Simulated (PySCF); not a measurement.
SMILES COC[SiH2][SeH] (GFN2-xTB optimised geometry):

```
13

C      1.457    -0.884     1.248
O      0.899    -1.205     0.000
C     -0.517    -1.205     0.000
Si    -1.264     0.568     0.000
Se     0.282     1.795    -1.116
H      1.129    -1.592     2.018
H      2.537    -0.948     1.132
H      1.185     0.131     1.564
H     -0.801    -1.720    -0.919
H     -0.895    -1.795     0.842
H     -2.537     0.570    -0.711
H     -1.430     1.096     1.355
H      1.200     0.695    -1.210
```

Method: PBE/def2-TZVP (PySCF).

### Question
What are the frontier orbital energies and the dipole moment?

### Answer
HOMO-2 -7.42 eV, HOMO-1 -5.97 eV, HOMO -5.69 eV, LUMO -0.87 eV, LUMO+1 -0.56 eV; dipole moment 2.09 D.

On the same geometry PBE0/def2-TZVP (PySCF) gives HOMO-2 -8.62 eV, HOMO-1 -7.41 eV, HOMO -6.84 eV, LUMO -0.02 eV, LUMO+1 0.29 eV; dipole moment 2.16 D.

Meta-Löwdin charges at PBE/def2-TZVP: C1 -0.14, O2 -0.35, C3 -0.23, Si4 0.46, Se5 -0.25, H6 0.10, H7 0.13, H8 0.10, H9 0.14, H10 0.11, H11 -0.08, H12 -0.09, H13 0.09.
